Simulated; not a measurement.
Am, configuration [Rn] 5f7 7s1 6d1 (not the ground configuration). All-electron calculation, scalar-relativistic Kohn-Sham, SOGGA, spin-polarised, spherical densities, point nucleus; open shells are filled with parallel spins first (spin-orbit coupling, left out, can overturn this in heavy ions). Program: a radial shooting solver on a logarithmic mesh with Libxc functionals.

Normalised radial functions P(r) = r R(r), r in bohr:

r,6s down,7s up,6d up
0.0005292,0.0496,0.0149,0.0000
0.0008759,0.0684,0.0205,0.0000
0.001462,0.0919,0.0276,0.0000
0.002419,0.1166,0.0350,0.0001
0.004005,0.1342,0.0403,0.0002
0.00663,0.1263,0.0379,0.0009
0.01106,0.0629,0.0189,0.0033
0.01831,-0.0682,-0.0205,0.0109
0.03031,-0.1944,-0.0584,0.0318
0.05058,-0.1039,-0.0311,0.0730
0.08372,0.2248,0.0676,0.1022
0.1386,0.1246,0.0369,0.0220
0.2294,-0.3893,-0.1166,-0.1338
0.3828,0.2391,0.0751,-0.0161
0.6337,0.3446,0.0892,0.2224
1.049,-0.8865,-0.2570,-0.0369
1.75,-0.7349,0.0647,-0.4563
2.897,-0.1326,0.5348,-0.5249
4.796,-0.0046,0.4437,-0.3562
7.939,0.0000,0.1243,-0.1435
13.25,0.0000,0.0088,-0.0274
21.93,0.0000,0.0001,-0.0016

6s down: eigenvalue -47.368 eV, 5 radial nodes at r = 0.0145, 0.0600, 0.154, 0.339, 0.730 bohr, <r> = 1.39 bohr, 90 % of the charge inside 1.99 bohr. 7s up: eigenvalue -4.036 eV, 6 radial nodes at r = 0.0145, 0.0600, 0.154, 0.337, 0.713, 1.66 bohr, <r> = 4.03 bohr, 90 % of the charge inside 5.95 bohr. 6d up: eigenvalue -1.308 eV, 3 radial nodes at r = 0.148, 0.393, 1.01 bohr, <r> = 3.69 bohr, 90 % of the charge inside 6.14 bohr.

The calculation behind this took 0.63 s of wall time on one thread (processor not recorded).
